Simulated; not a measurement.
Cl4+, configuration [Ne] 3s1 3p1 4s1 (not the ground configuration).

All-electron calculation, Dirac Kohn-Sham, BLYP, spin-unpolarised, spherical densities, point nucleus; open shells fill j = l - 1/2 first. Program: a radial shooting solver on a logarithmic mesh with Libxc functionals.

Energy parts (hartree):
part                       energy
total                  -455.20752
kinetic                 457.73429
electron-nucleus      -1052.29400
Hartree                 165.56868
exchange-correlation    -26.21649

Orbitals (lengths in bohr, moments of r in powers of bohr; r(max) is where P^2 peaks):
| orbital | occ. | eigenvalue (hartree) | r(max) | small-component weight |
|---|---|---|---|---|
| 1s1/2 | 2 | -104.0075 | 0.05945 | 3.66e-03 |
| 2s1/2 | 2 | -11.99274 | 0.3609 | 5.79e-04 |
| 2p1/2 | 2 | -9.81326 | 0.2989 | 5.58e-04 |
| 2p3/2 | 4 | -9.74986 | 0.3007 | 5.55e-04 |
| 3s1/2 | 1 | -2.93363 | 1.180 | 1.29e-04 |
| 3p1/2 | 1 | -2.40541 | 1.232 | 1.14e-04 |
| 3p3/2 | 0 | -2.39700 | 1.236 | 1.14e-04 |
| 3d3/2 | 0 | -1.65302 | 1.255 | 7.64e-05 |
| 3d5/2 | 0 | -1.65235 | 1.255 | 7.63e-05 |
| 4s1/2 | 1 | -1.19435 | 2.772 | 4.69e-05 |
| 4p1/2 | 0 | -1.02632 | 3.006 | 4.23e-05 |
| 4p3/2 | 0 | -1.02395 | 3.013 | 4.22e-05 |
| 4f5/2 | 0 | -0.68149 | 2.986 | 2.41e-05 |
| 4f7/2 | 0 | -0.68146 | 2.986 | 2.41e-05 |
| 5s1/2 | 0 | -0.62527 | 5.183 | 2.40e-05 |

The highest occupied level is 4s1/2 at -32.500 eV. The configuration is held as typed, so some empty levels lie below it. The density falls to 0.001 e/bohr^3 at r = 3.96 bohr. Summed over all electrons, <r^2> = 15.27 bohr^2, which gives a Langevin (diamagnetic) susceptibility term of -12.1 x 10^-6 cm^3/mol.

Time and hardware: the calculation behind this took 0.12 s of wall time on one thread (processor not recorded).
